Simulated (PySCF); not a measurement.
## How methods differ on the ionisation energy of Bk⁶⁰⁺

Bk⁶⁰⁺ [Kr] 4d1 (2D) → Bk⁶¹⁺ [Kr] (1S), as a difference of total energies. All numbers are calculated (PySCF 2.14, the spin-free X2C one-electron Hamiltonian (Gaussian nucleus), in an uncontracted even-tempered set (18 s from 9.2 bohr⁻², ratio 2.5; 14 p from 12 bohr⁻², ratio 2.5; 8 d from 12 bohr⁻², ratio 2.5; 4 f from 48 bohr⁻², ratio 2.7; 3 g from 73 bohr⁻², ratio 2.7)). Correlated levels: outer shells: [Ar] 3d10 frozen; virtual orbitals above 40 to 60 times the deepest correlated orbital energy dropped. The calculations carry no spin-orbit coupling.

| method | ionisation energy (eV) |
| --- | --- |
| UHF | 3831.1 |
| LDA | 3834.3 |
| PBE | 3834.6 |
| PBE0 | 3834.2 |
| r2SCAN | 3833.4 |
| MP2 (outer shells) | 3830.8 |
| SCS-MP2 (outer shells) | 3830.9 |

A first-order spin-orbit estimate (lowest level to lowest level, LS coupling) adds 46.887 eV.

Breit and QED terms and the two-electron picture change are absent.

First order in ζ underestimates the shift of j = l − 1/2 levels at high Z.

For comparison: 3877 ± 10 eV (theoretical estimate listed by NIST; NIST Atomic Spectra Database, ionization energies).
